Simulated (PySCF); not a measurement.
C6H14OSi.
Atom-mapped SMILES: `[CH2:1]=[C:2]([O:3][SiH3:4])[C:5]([CH3:6])([CH3:7])[CH3:8]` (hydrogens: H9, H10 on C1; H11, H12, H13 on Si4; H14, H15, H16 on C6; H17, H18, H19 on C7; H20, H21, H22 on C8)

Geometry (PBE0-D3(BJ)/def2-SVP, Å), atoms numbered from 1 in this order:
```
atom  x, y, z in Å
C1     0.4686   -2.2541   -0.7929
C2     0.0873   -1.0074   -0.4835
O3     0.9465   -0.0780    0.0123
Si4    2.5806   -0.2729    0.3456
C5    -1.3127   -0.4381   -0.6265
C6    -1.2500    0.7659   -1.5771
C7    -1.7888    0.0258    0.7573
C8    -2.2899   -1.4714   -1.1796
H9     1.5010   -2.5874   -0.6600
H10   -0.2394   -2.9792   -1.1885
H11    3.3324   -0.6358   -0.8919
H12    3.0255    1.0489    0.8596
H13    2.7849   -1.3333    1.3765
H14   -0.5447    1.5224   -1.2057
H15   -0.9248    0.4562   -2.5824
H16   -2.2436    1.2322   -1.6665
H17   -1.0923    0.7599    1.1856
H18   -1.8633   -0.8247    1.4525
H19   -2.7825    0.4943    0.6805
H20   -2.3705   -2.3482   -0.5191
H21   -3.2919   -1.0243   -1.2662
H22   -1.9904   -1.8175   -2.1805
```

Level: PBE0/pcSseg-1 in PySCF, non-relativistic, on one gas-phase PBE0-D3(BJ)/def2-SVP geometry that isn't relaxed in the solvent. The solvent is an IEF-PCM continuum (van der Waals radii × 1.2). Specific hydrogen bonds and non-electrostatic terms are outside this model.

Gas phase at PBE0/pcSseg-1: HOMO -6.75 eV, LUMO 0.37 eV, dipole 0.18 D.

Q: What does the continuum do to the energy, the frontier levels and the dipole at PBE0/pcSseg-1 in methanol and acetonitrile?

A: 
| solvent | ε | E(solvent) − E(gas) (kcal/mol) | polarisation term (kcal/mol) | distortion of the solute (kcal/mol) | HOMO (eV) | LUMO (eV) | dipole (D) |
| --- | --- | --- | --- | --- | --- | --- | --- |
| methanol | 32.61 | -1.93 | -2.10 | 0.17 | -6.82 | 0.47 | 0.19 |
| acetonitrile | 35.69 | -1.94 | -2.11 | 0.17 | -6.82 | 0.47 | 0.19 |

The first energy column is the sum of the next two and covers electrostatics alone. From methanol to acetonitrile the lowering changes by a factor 1.01, Onsager's factor (ε − 1)/(2ε + 1) by 1.00 and ε itself by 1.1.

Q: Which ESP-fitted charges (PBE0/pcSseg-1) respond most in acetonitrile (means over atoms taken as equivalent)?

A: 
```csv
atoms,environment,gas (e),solvent (e),change
C1,terminal =CH2 carbon,-0.734,-0.776,-0.042
O3,silyl ether oxygen,-0.327,-0.360,-0.033
C5,allylic carbon,+0.540,+0.566,+0.026
Si4,oxygen-bound silicon,+0.512,+0.536,+0.024
C6/C7/C8,methyl carbon,-0.525,-0.543,-0.018
H9,vinylic hydrogen,+0.240,+0.256,+0.016
H10,vinylic hydrogen,+0.242,+0.258,+0.016
C2,vinylic carbon bearing oxygen,+0.253,+0.259,+0.006
H14 (×9),methyl hydrogen,+0.126,+0.131,+0.005
H11/H12/H13,Si–H hydrogen,-0.095,-0.095,0.000
```

Q: How do the nuclear quadrupole coupling constants eQVzz/h respond in acetonitrile?

A: 
```csv
nucleus,Q (barn),gas (MHz),solvent (MHz),η gas,η solvent
17O at O3,-0.0256,-9.58,-9.53,0.18,0.17
```

Hardware: one thread, Arm Neoverse N1 (aarch64), no GPU, shared host. Cost: 77 s of wall time, 1.2 GiB resident at most. This is the whole shielding run at PBE0/pcSseg-1 in acetonitrile, SCF included.
